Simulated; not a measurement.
Computed with frozen-core CCSD(T)/cc-pVTZ // PBE0-D3(BJ)/def2-TZVP.

Input:
```yaml
crystal:
  periodic: [false, false, false]
  atoms:
    - { symbol: Ga, position_ang: [-0.012862, 0.526818, -0.000001] }
    - { symbol: H, position_ang: [1.389177, -0.229689, -0.000005] }
    - { symbol: H, position_ang: [-1.376316, -0.29713, 0.000005] }
basis:
  gaussian: { orbitals: cc-pVTZ }
correlation:
  method: ccsd_t
magnetization:
  spin_polarized: true
  initial_magnetization: 1
```

Output:

```
WARN dft: RAYON_NUM_THREADS=2 ignored (pool sized by the plan → 2); use --threads N
Functional definition: HF
436 factors; integrals over basis functions are off by at most 5.7e-4 eV
mean field evaluation 1: about -52364.9088 eV, gradient 6.4e0 eV
mean field evaluation 2: about -52364.9102 eV, gradient 6.4e0 eV
mean field evaluation 4: about -52365.5370 eV, gradient 1.3e0 eV
mean field evaluation 8: about -52365.5593 eV, gradient 2.8e-3 eV
mean field evaluation 16: about -52365.5570 eV, gradient 1.8e-1 eV
mean field evaluation 32: about -52363.6022 eV, gradient 1.4e0 eV
mean field -52365.55931190 eV, -1924.3988100614 hartree, gradient 4.9e-6 eV, S^2 0.755593; 1 other end points of the search recorded, 0 dependent functions left out
determinant -52365.55931190 eV, -1924.3988100614 hartree, with singles and doubles -52370.01009372 eV, -1924.5623732765 hartree
determinant -52363.64862517 eV, -1924.3285936192 hartree, with singles and doubles -52368.29146952 eV, -1924.4992150021 hartree
9 core orbitals not correlated
reference -52365.55931190 eV, -1924.3988100614 hartree; 8, 7 occupied and 54, 55 virtual orbitals, 436 factors
second order -3.95643401 eV of doubles, -0.00000000 eV of singles
cycle   1  -4.38182319 eV  change   -2.6e-1 eV  update   2.0e-2
cycle   2  -4.39589556 eV  change   -1.4e-2 eV  update   6.1e-3
cycle   3  -4.39792899 eV  change   -2.0e-3 eV  update   2.5e-3
cycle   4  -4.40021251 eV  change   -2.3e-3 eV  update   7.4e-4
cycle   5  -4.40016577 eV  change    4.7e-5 eV  update   2.9e-4
cycle   6  -4.40033846 eV  change   -1.7e-4 eV  update   1.0e-4
cycle   7  -4.40032808 eV  change    1.0e-5 eV  update   4.0e-5
cycle   8  -4.40034394 eV  change   -1.6e-5 eV  update   1.4e-5
perturbative correction -0.19895789 eV, -0.0073115677 hartree
Total energy: -52370.15861373 eV, -1924.5678312861 hartree
```

Cost: very roughly 6 core-seconds.
